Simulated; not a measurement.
Results of the Gaussian-basis code of the program.

`[CH3][Ge]([OH])([OH])[Cl]` at its PBE0-D4/def2-TZVP geometry, where that method's forces vanish. Charge 0, multiplicity 1.

```json
{"atom": "C1", "x (Å)": "-1.126", "y (Å)": "-0.532", "z (Å)": "0.882"}
{"atom": "Ge2", "x (Å)": "0.330", "y (Å)": "0.023", "z (Å)": "-0.239"}
{"atom": "O3", "x (Å)": "-0.224", "y (Å)": "-0.001", "z (Å)": "-1.908"}
{"atom": "O4", "x (Å)": "0.940", "y (Å)": "1.642", "z (Å)": "0.121"}
{"atom": "Cl5", "x (Å)": "2.041", "y (Å)": "-1.284", "z (Å)": "-0.025"}
{"atom": "H6", "x (Å)": "-1.494", "y (Å)": "-1.501", "z (Å)": "0.544"}
{"atom": "H7", "x (Å)": "-1.926", "y (Å)": "0.205", "z (Å)": "0.814"}
{"atom": "H8", "x (Å)": "-0.787", "y (Å)": "-0.611", "z (Å)": "1.914"}
{"atom": "H9", "x (Å)": "0.388", "y (Å)": "0.431", "z (Å)": "-2.510"}
{"atom": "H10", "x (Å)": "1.857", "y (Å)": "1.627", "z (Å)": "0.406"}
```

Task: For each bond, give half the difference of the two atoms' forces along it (eV/Å; positive pushes the atoms apart) under PBE-D4, r2SCAN-D4, B3LYP-D4, ωB97M-V in def2-TZVPP. (Estimate.)

Result: The calculation gave: 
| bond | length (Å) | PBE-D4 | r2SCAN-D4 | B3LYP-D4 | ωB97M-V |
| --- | --- | --- | --- | --- | --- |
| C1–Ge2 | 1.920 | -0.06 | 0.00 | 0.05 | -0.06 |
| C1–H6 | 1.090 | 0.08 | -0.02 | -0.07 | -0.04 |
| C1–H7 | 1.090 | 0.08 | -0.02 | -0.08 | -0.05 |
| C1–H8 | 1.089 | 0.10 | -0.01 | -0.07 | -0.04 |
| Ge2–O3 | 1.758 | 0.36 | 0.06 | 0.17 | 0.06 |
| Ge2–O4 | 1.767 | 0.33 | 0.05 | 0.18 | 0.06 |
| Ge2–Cl5 | 2.164 | 0.11 | 0.02 | 0.17 | -0.01 |
| O3–H9 | 0.961 | 0.36 | 0.05 | -0.04 | -0.06 |
| O4–H10 | 0.960 | 0.36 | 0.04 | -0.04 | -0.06 |

B3LYP here is the variant with VWN-RPA as its local correlation; programs differ in this.

Wall times of runs on this molecule (10 atoms): PBE-D4/def2-TZVPP single point, 2.9 s; PBE0-D4/def2-TZVPP single point, 5.5 s; B3LYP-D4/def2-TZVPP single point, 6.5 s; B97M-V/def2-TZVPP single point, 11 s; PBE0-D4/def2-TZVP relaxation, 51 s; PBE0-D4/def2-TZVP vibrational analysis, 3.1 min. They ran on 4 threads (processor not recorded). The program was a development build.
